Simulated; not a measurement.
Reactions of C3H5AlCl2, SMILES `C=C[CH2][Al]([Cl])[Cl]`.

Program: an electronic-structure code. Geometries: PBE0-D4/def2-TZVP. ΔE: electronic, gas phase. CCSD(T)/CBS adds triple-zeta CCSD(T) − MP2 to the extrapolated MP2 energy (def2 sets, frozen cores). This one scheme is used for every species. DFT in def2-TZVPP. def2 core potentials past Kr. For Br, I outer-core shells are correlated without core-valence functions, which leaves a few kJ/mol of doubt a bond. Scalar relativity is left out up to krypton. Each species was taken in one conformer, which may not be the lowest.

```json
{"reaction": "`C=C[CH2][Al]([Cl])[Cl]` + `O[SiH2]I` → `C=C[SiH](O)I` + `[CH3][Al]([Cl])[Cl]`", "ωB97M-V (kcal/mol)": "-11.1", "HF/CBS(def2) (kcal/mol)": "-13.6", "CCSD(T)/CBS(def2) (kcal/mol)": "-11.6"}
{"reaction": "`C=C[CH2][Al]([Cl])[Cl]` + CH₃SH → `C[S][Al]([Cl])[Cl]` + propene", "ωB97M-V (kcal/mol)": "-23.2", "HF/CBS(def2) (kcal/mol)": "-28.5", "CCSD(T)/CBS(def2) (kcal/mol)": "-24.9"}
{"reaction": "`C=C[CH2][Al]([Cl])[Cl]` + HBr → `C=CCBr` + `[Cl][AlH][Cl]`", "ωB97M-V (kcal/mol)": "14.4", "HF/CBS(def2) (kcal/mol)": "7.4", "CCSD(T)/CBS(def2) (kcal/mol)": "13.2"}
{"reaction": "`C=C[CH2][Al]([Cl])[Cl]` + HI → `[Cl][Al]([Cl])[I]` + propene", "ωB97M-V (kcal/mol)": "-32.0", "HF/CBS(def2) (kcal/mol)": "-40.3", "CCSD(T)/CBS(def2) (kcal/mol)": "-34.4"}
{"reaction": "`C=C[CH2][Al]([Cl])[Cl]` + H₂O → `[OH][Al]([Cl])[Cl]` + propene", "ωB97M-V (kcal/mol)": "-30.0", "HF/CBS(def2) (kcal/mol)": "-39.1", "CCSD(T)/CBS(def2) (kcal/mol)": "-30.4"}
{"reaction": "`C=C[CH2][Al]([Cl])[Cl]` + HBr → `[Cl][Al]([Cl])[Br]` + propene", "ωB97M-V (kcal/mol)": "-34.5", "HF/CBS(def2) (kcal/mol)": "-43.4", "CCSD(T)/CBS(def2) (kcal/mol)": "-36.2"}
```

Largest T1 diagnostic: 0.010, for `C=C[SiH](O)I`.

Wall times of runs on species here (2 to 11 atoms): PBE0-D4/def2-TZVPP single point (15 runs), 0.2 to 17 s each; wB97M-V/def2-TZVPP single point (15 runs), 0.55 to 34 s each; PBE0-D4/def2-TZVP relaxation (15 runs), 0.8 s to 1.9 min each; PBE0-D4/def2-TZVP vibrational analysis (15 runs), 0.8 s to 5 min each. They ran on 2 to 4 threads of various AMD EPYC, Arm Neoverse and Intel Xeon processors (where recorded). Some hosts were shared with other jobs. The program was a development build.
